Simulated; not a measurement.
Reactions of CBClF4O (`FB(Cl)OC(F)(F)F`).

Isolated molecules relaxed with PBE0-D4/def2-TZVP; ΔE leaves out vibrations. CCSD(T)/CBS is the MP2 limit (def2-TZVPP, def2-QZVPP) plus CCSD(T) − MP2 in def2-TZVPP, frozen cores. This one scheme is used for every species, atoms too. Functionals use def2-TZVPP. Open shells (•) are unrestricted, without spin–orbit coupling. Spin–orbit coupling would lower the free atoms: a little for B, C, Cl, F, O. For Se outer-core shells are correlated without core-valence functions, so the limit isn't a true one: a few kJ/mol of doubt a bond, and 10 to 20 or more in all where bonds break to atoms. Scalar relativity is left out up to krypton. Each species was taken in one conformer, which may not be the lowest.

```
                                                     reaction  PBE-D4 (kJ/mol)
                `FB(Cl)OC(F)(F)F` + H₂ → `FC(F)(F)OBCl` + H–F              108
  `FB(Cl)OC(F)(F)F` + `CC(C)N` → `CC(C)NB(F)Cl` + `OC(F)(F)F`              -32
         `FB(Cl)OC(F)(F)F` + CH₃OH → `COB(F)Cl` + `OC(F)(F)F`              -39
`FB(Cl)OC(F)(F)F` + `O[SiH3]` → `FB(Cl)O[SiH3]` + `OC(F)(F)F`              -31
                `FB(Cl)OC(F)(F)F` → B• + C• + Cl• + 4 F• + O•             3693
       `FB(Cl)OC(F)(F)F` + H₂Se → `FB(Cl)[SeH]` + `OC(F)(F)F`               33
            `FB(Cl)OC(F)(F)F` + NH₃ → `NB(F)Cl` + `OC(F)(F)F`              -22
                 `FB(Cl)OC(F)(F)F` + H₂ → `FBOC(F)(F)F` + HCl               54
    `FB(Cl)OC(F)(F)F` + `N=C=O` → `O=C=NB(F)Cl` + `OC(F)(F)F`               -2
```

Question: Give the CCSD(T)/CBS values in the same order. (An estimate is asked.)

Answer: Computed: 103, -27, -37, -31, 3513, 42, -17, 46, 3 kJ/mol.

Largest T1 diagnostic: 0.018, for `N=C=O`.

Wall-clock times of runs on species here (2 to 15 atoms): PBE-D4/def2-TZVPP single point (19 runs), 0.1 to 4.4 s each on 2 to 4 threads, plus one NVIDIA H100 GPU for one of the runs; PBE0-D4/def2-TZVP vibrational analysis (17 runs), 0.15 s to 3.7 min each on 2 to 4 threads, plus one NVIDIA H100 GPU for one of the runs. They ran on various AMD EPYC, Arm Neoverse and Intel Xeon processors (where recorded). Some hosts and some GPUs were shared, and the program was a development build.
